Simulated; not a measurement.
Input (CCSD(T)/def2-SVPD):

Input:
```yaml
crystal:
  periodic: [false, false, false]
  atoms:
    - {symbol: K, position_ang: [-0.00000000, -0.00000000, -0.96563690]}
    - {symbol: F, position_ang: [0.00000000, 0.00000000, 2.03856679]}
basis:
  gaussian:
    orbitals: def2-SVPD
total_charge: 1
magnetization: {spin_polarized: true, initial_magnetization: 1}
correlation: {method: ccsd_t, electrons: outside_noble_gas}
output: {forces: true}
```

Output:

```
Functional definition: HF
integrals: 0.03 GiB planned
480 factors; integrals over basis functions are off by at most 5.1e-4 eV
mean field: 0.11 GiB planned
mean field evaluation 1: about -18973.3574 eV, gradient 6.2e1 eV
mean field evaluation 2: about -18973.4095 eV, gradient 6.1e1 eV
mean field evaluation 4: about -18998.8983 eV, gradient 1.0e1 eV
mean field evaluation 8: about -18999.4884 eV, gradient 2.9e-1 eV
mean field evaluation 16: about -18999.4889 eV, gradient 7.7e-7 eV
mean field evaluation 32: about -18999.6357 eV, gradient 2.1e-2 eV
mean field evaluation 64: about -18999.4889 eV, gradient 1.0e-6 eV
mean field evaluation 96: about -18989.1976 eV, gradient 4.6e1 eV
mean field evaluation 128: about -18989.1466 eV, gradient 1.1e1 eV
mean field evaluation 160: about -18999.6357 eV, gradient 4.7e-6 eV
mean field evaluation 192: about -18985.6187 eV, gradient 1.2e1 eV
mean field evaluation 224: about -18999.6357 eV, gradient 3.2e-2 eV
mean field evaluation 256: about -18986.5376 eV, gradient 5.6e-1 eV
mean field evaluation 288: about -18986.4100 eV, gradient 5.9e-2 eV
mean field evaluation 320: about -18985.5030 eV, gradient 3.8e-3 eV
mean field evaluation 352: about -18985.4078 eV, gradient 4.1e-2 eV
mean field evaluation 384: about -18984.5276 eV, gradient 6.2e-3 eV
mean field evaluation 416: about -18984.4491 eV, gradient 6.3e-4 eV
mean field evaluation 448: about -18984.1568 eV, gradient 7.8e-1 eV
mean field evaluation 480: about -18987.5063 eV, gradient 2.6e0 eV
mean field evaluation 512: about -18984.8498 eV, gradient 3.3e0 eV
mean field evaluation 544: about -18984.3072 eV, gradient 5.7e-3 eV
mean field -18999.63573373 eV, -698.2237347991 hartree, gradient 4.7e-6 eV, S^2 0.753661; 8 other end points of the search recorded, 0 dependent functions left out
determinant -18999.63573373 eV, -698.2237347991 hartree, with singles and doubles -19003.91975707 eV, -698.3811697529 hartree
determinant -18999.48890382 eV, -698.2183388993 hartree, with singles and doubles -19003.77130535 eV, -698.3757142528 hartree
determinant -18999.63573373 eV, -698.2237347991 hartree, with singles and doubles -19003.94004190 eV, -698.3819152066 hartree
determinant -18999.48890382 eV, -698.2183388993 hartree, with singles and doubles -19003.79131582 eV, -698.3764496239 hartree
10 core orbitals not correlated, not the lowest: weight in the atoms' cores, before any rotation towards them, 0.999 or more for the frozen orbitals, at most 0.001 for the correlated occupied ones
reference -18999.63573373 eV, -698.2237347991 hartree; 4, 3 occupied and 36, 37 virtual orbitals, 480 factors
densities: 0.12 GiB planned
second order -3.98061903 eV of doubles, -0.00000000 eV of singles
coupled cluster: 0.11 GiB planned
cycle   1  -4.30430801 eV  change    1.6e-7 eV  update   2.2e-6
cycle   2  -4.30430818 eV  change   -1.7e-7 eV  update   1.4e-6
cycle   3  -4.30430826 eV  change   -8.3e-8 eV  update   8.4e-7
cycle   4  -4.30430811 eV  change    1.5e-7 eV  update   1.7e-7
cycle   5  -4.30430804 eV  change    7.1e-8 eV  update   8.3e-8
cycle   6  -4.30430808 eV  change   -4.0e-8 eV  update   2.4e-8
perturbative correction -0.05142814 eV, -0.0018899495 hartree
the calculation of the forces begins
Total energy: -19003.99146995 eV, -698.3838051528 hartree
Atom 0 at    -0.000000    -0.000000    -0.965637 Å, force    -0.000000     0.000000    -0.027459 eV/Å
Atom 1 at     0.000000     0.000000     2.038567 Å, force     0.000000    -0.000000     0.027459 eV/Å
Dipole moment:    -0.000000     0.000000    -0.896799 e Å
```
